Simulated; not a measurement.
Consider the ligand exchange at a B–N bond: `BN(B)[SiH2]C` + `O[SiH2]S` → `BO[SiH2]S` + `BN[SiH2]C`.

Isolated molecules relaxed with PBE0-D4/def2-TZVP; ΔE leaves out vibrations. CBS: MP2 limit from def2 TZ/QZ plus the TZ coupled-cluster correction, frozen cores. This one scheme is used for every species. DFT in def2-TZVPP. Each species was taken in one conformer, which may not be the lowest.

`BN(B)[SiH2]C`:

Cartesian coordinates in Å:
```
B -1.093 1.256 -0.574
N -0.135 0.814 0.382
B 0.247 1.665 1.461
Si 0.649 -0.779 0.335
C 0.093 -1.794 -1.120
H -1.417 0.543 -1.479
H -1.566 2.348 -0.457
H -0.236 2.754 1.563
H 1.055 1.271 2.257
H 2.117 -0.555 0.280
H 0.329 -1.476 1.608
H 0.328 -1.304 -2.067
H 0.610 -2.757 -1.098
H -0.982 -1.984 -1.092
```

`O[SiH2]S`:

```xyz
7

O     0.427   -1.391    0.374
Si    0.245   -0.002   -0.481
S    -0.654    1.574    0.640
H     0.857   -1.327    1.229
H     1.543    0.586   -0.899
H    -0.583   -0.387   -1.643
H    -1.835    0.947    0.779
```

`BO[SiH2]S`:

Z-matrix (Å, degrees):
```
Si
O 1 1.655
S 1 2.122 2 112.0
H 1 1.478 2 105.8 3 120.8
H 1 1.481 2 110.3 3 -117.0
B 2 1.349 1 131.3 3 98.3
H 3 1.344 1 94.4 2 70.8
H 6 1.203 2 120.0 1 2.8
H 6 1.198 2 118.0 1 -177.7
```

`BN[SiH2]C`:

```xyz
12

B     1.068   -0.624   -1.824
N     0.453   -0.914   -0.603
Si   -0.864   -0.037    0.143
C    -0.287    0.959    1.610
H     1.977   -1.303   -2.209
H     0.671    0.306   -2.466
H     0.817   -1.707   -0.091
H    -1.886   -1.021    0.594
H    -1.439    0.841   -0.904
H    -1.129    1.482    2.073
H     0.166    0.316    2.370
H     0.454    1.702    1.307
```

(1) Is it downhill or uphill in electronic energy at CCSD(T)/CBS, and by how much? (An estimate is asked.)

(2) What do these levels give: revPBE-D4, r2SCANh-D4, CAM-B3LYP-D4, PBE, r2SCAN, HF/def2-SVP? (Best estimate.)

(3) What do rigid-rotor, harmonic-oscillator terms from PBE0-D4/def2-TZVP frequencies (298.15 K, 1 bar) make of the CCSD(T)/CBS value? (Estimate.)

Largest T1 diagnostic among the species: 0.013.

Answers

(1) The calculation gave: Downhill: ΔE = -9.9 kcal/mol.

(2) Computed: revPBE-D4 -9.9, r2SCANh-D4 -10.6, CAM-B3LYP-D4 -11.7, PBE -11.1, r2SCAN -10.9, HF/def2-SVP -13.9 kcal/mol.

(3) The program gave: ΔZPE = +0.2 kcal/mol, ΔH = -9.5 kcal/mol, ΔS = 19 J/(mol·K), ΔG = -10.9 kcal/mol. Modes under 50 cm⁻¹ make the entropy rough.

Leaving LDA and LC-ωPBE aside and taking each functional with its dispersion term where it has one, the values spread over 1.8 kcal/mol, from CAM-B3LYP-D4 to revPBE-D4. LDA lies +1.0 kcal/mol from PBE without D4. From BLYP to BHLYP (50 % exact exchange), in def2-TZVPP and without D4, ΔE moves by +1.1 kcal/mol. The D4 term adds +1.0 kcal/mol with B3LYP and +0.5 kcal/mol with PBE0; it sums over pairs of atoms, weighted by their polarisabilities, and B3LYP, whose exchange is more repulsive, gets the larger term.

B3LYP here is the variant with VWN-RPA as its local correlation; programs differ in this.

Wall-clock times of runs on species here (7 to 14 atoms): revPBE-D4/def2-TZVPP single point (4 runs), 2.7 to 4.3 s each; LC-wPBE/def2-TZVPP single point (4 runs), 3.5 to 4.2 s each; CAM-B3LYP-D4/def2-TZVPP single point (4 runs), 4.4 to 6 s each; r2SCANh-D4/def2-TZVPP single point (4 runs), 6.5 to 8.5 s each; PBE0-D4/def2-TZVP relaxation (4 runs), 31 to 58 s each; PBE0-D4/def2-TZVP vibrational analysis (4 runs), 1.9 to 3.8 min each. They ran on 2 to 4 threads of various AMD EPYC, Arm Neoverse and Intel Xeon processors (where recorded). Some hosts were shared, and the program was a development build.
